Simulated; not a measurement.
The numbers below are computed, except where a source is named.
Pt I, 78 electrons, occupied as [Kr] 4d10 4f14 5s2 5p4 5d9 6s1 7s2 (not the ground configuration).

Code: a radial shooting solver on a logarithmic mesh with Libxc functionals. Model: Dirac Kohn-Sham, LDA (Slater exchange, Perdew-Zunger correlation), spin-unpolarised, spherical densities, finite nucleus; open shells fill j = l - 1/2 first; Fermi nuclear charge, rms radius 5.427 fm.

Energy parts (eV):
part                       energy
total                  -501457.66
kinetic                 573226.23
electron-nucleus      -1259349.54
Hartree                 194075.47
exchange-correlation     -9409.82

Orbitals (lengths in bohr, moments of r in powers of bohr; r(90%) holds 90 % of the orbital's charge):
| orbital | occ. | eigenvalue (eV) | <r^4> | r(90%) |
|---|---|---|---|---|
| 1s1/2 | 2 | -78230.98 | 4.533e-07 | 0.0314 |
| 2s1/2 | 2 | -13752.02 | 0.00006636 | 0.112 |
| 2p1/2 | 2 | -13189.96 | 0.00003948 | 0.0984 |
| 2p3/2 | 4 | -11462.84 | 0.00006038 | 0.110 |
| 3s1/2 | 2 | -3245.236 | 0.002423 | 0.275 |
| 3p1/2 | 2 | -2991.275 | 0.002114 | 0.266 |
| 3p3/2 | 4 | -2611.717 | 0.002893 | 0.288 |
| 3d3/2 | 4 | -2185.530 | 0.001926 | 0.261 |
| 3d5/2 | 6 | -2103.640 | 0.002117 | 0.267 |
| 4s1/2 | 2 | -712.6171 | 0.05500 | 0.596 |
| 4p1/2 | 2 | -604.7059 | 0.05889 | 0.608 |
| 4p3/2 | 4 | -514.0519 | 0.08015 | 0.656 |
| 4d3/2 | 4 | -336.4934 | 0.09699 | 0.690 |
| 4d5/2 | 6 | -319.6238 | 0.1066 | 0.707 |
| 5s1/2 | 2 | -120.5298 | 1.448 | 1.35 |
| 4f5/2 | 6 | -92.4275 | 0.2078 | 0.823 |
| 4f7/2 | 8 | -88.9546 | 0.2202 | 0.835 |
| 5p1/2 | 2 | -85.4582 | 2.051 | 1.47 |
| 5p3/2 | 2 | -69.7371 | 2.937 | 1.61 |
| 5d3/2 | 4 | -22.2163 | 10.58 | 2.22 |
| 5d5/2 | 5 | -20.5086 | 12.17 | 2.30 |
| 6s1/2 | 1 | -15.2687 | 67.78 | 3.53 |
| 7s1/2 | 2 | -2.4715 | 3165 | 9.25 |

The highest occupied level is 7s1/2 at -2.472 eV. The electron density at the nucleus is 1.966e+06 e/bohr^3. Summed over all electrons, <r^2> = 140.1 bohr^2, which gives a Langevin (diamagnetic) susceptibility term of -111 x 10^-6 cm^3/mol.

The run behind this needed 0.17 s on one thread (processor not recorded).
